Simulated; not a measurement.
Total energies of [W(OAc)(CO)5]- (C₇H₃O₇W⁻) from the program at PBE-D4/def2-SVP, gas phase (1 Eh = 27.2114 eV = 2625.5 kJ/mol). The reference geometry is relaxed at PBE-D4/def2-SVP.

```json
{"state": "charge -1 singlet", "geometry": "reference", "energy (Eh)": "-861.10884"}
{"state": "charge 0 doublet", "geometry": "reference", "energy (Eh)": "-860.97614"}
{"state": "charge -1 triplet", "geometry": "relaxed at PBE-D4/def2-SVP", "energy (Eh)": "-861.02530"}
```

In the def2 sets W takes a core potential; there is no spin–orbit coupling.

Task: Work out the vertical ionisation energy to the doublet.

Result: E(charge 0 doublet) − E(charge -1 singlet) = -860.97614 − (-861.10884) = 0.13270 Eh = 3.61 eV. For comparison, −ε of the highest occupied level is 1.21 eV at this level, 2.40 eV less.

Task: Which of the charge -1 states is lowest, and how far above it are the others?

Result: The singlet. triplet: -861.02530 − (-861.10884) = 0.08354 Eh = 219.3 kJ/mol. A quintet, which d6 allows, wasn't run and may lie lower.

At PBE-D4/def2-SVP the gap within one spin of the charge 0 doublet nearly closes, so an electron or hole may be smeared out by delocalisation error. At PBE-D4/def2-SVP the highest occupied level of the charge -1 triplet lies above zero (up to 0.91 eV). It is a level of α spin, whose loss leaves a doublet; that state wasn't run at this geometry and level. The electron is either unbound and held by the finite basis, or the level is raised by self-interaction error.

Time and hardware: 3 timed runs behind this (PBE-D4/def2-SVP single point; inputs of 18 atoms) needed 2.6 to 15 s of wall time each, on 4 threads of Intel Xeon 6975P-C. Launch command: `dft run in.yaml --threads 4 --pin off --events-out ev --progress --plain --max-ram 6963MiB`. The hosts were shared with other jobs. The program was a development build.
